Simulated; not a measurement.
Species: Dy I. Configuration: [Kr] 4d10 4f10 5s1 5p6 6s2 5d1 (not the ground configuration). All-electron calculation, scalar-relativistic Kohn-Sham, MS2 meta-GGA, spin-polarised, spherical densities, finite nucleus; open shells are filled with parallel spins first (spin-orbit coupling, left out, can overturn this in heavy ions); meta-GGA in the generalised Kohn-Sham scheme; Fermi nuclear charge, rms radius 5.2218 fm. Program: a radial shooting solver on a logarithmic mesh with Libxc functionals.

Local quantities along the radius. ELF = 1/(1 + alpha^2) is the electron localisation function; alpha = (tau - tau_W)/tau_unif compares the Pauli kinetic energy density with that of the uniform gas (summed over spins). tau is taken from the large components.

```
   r/bohr * ELF (the largest magnitude, 0.999, reaches the edge; | marks zero)
 0.002251 |                                                      *
 0.003051 |                                                      *
 0.004168 |                                                      *
 0.005695 |                                                      *
 0.007718 |                                                      *
  0.01054 |                                                     *
   0.0144 |                                                 *
  0.01968 |                                    *
  0.02667 |                    *
  0.03644 |                    *
  0.04978 |                                  *
    0.068 |                                        *
  0.09216 |                           *
   0.1259 |                   *
    0.172 |                                    *
    0.235 |                                     *
   0.3185 |             *
   0.4351 |                             *
   0.5944 |                                      *
   0.8056 |                      *
    1.101 |                  *
    1.503 |                            *
    2.054 |                *
    2.784 |        *
    3.803 |                         *
    5.195 |                                     *
    7.098 |                    *
    9.619 |*
    13.14 *
```

On this mesh the ELF has minima near r = 0.031, 0.13, 0.32, 0.95, 2.8 bohr, which separate the shells, and maxima near 0.068 (0.74), 0.20 (0.74), 0.59 (0.71), 1.5 (0.52), 5.2 (0.69).

Timing: the calculation behind this took 0.45 s of wall time on one thread (processor not recorded).
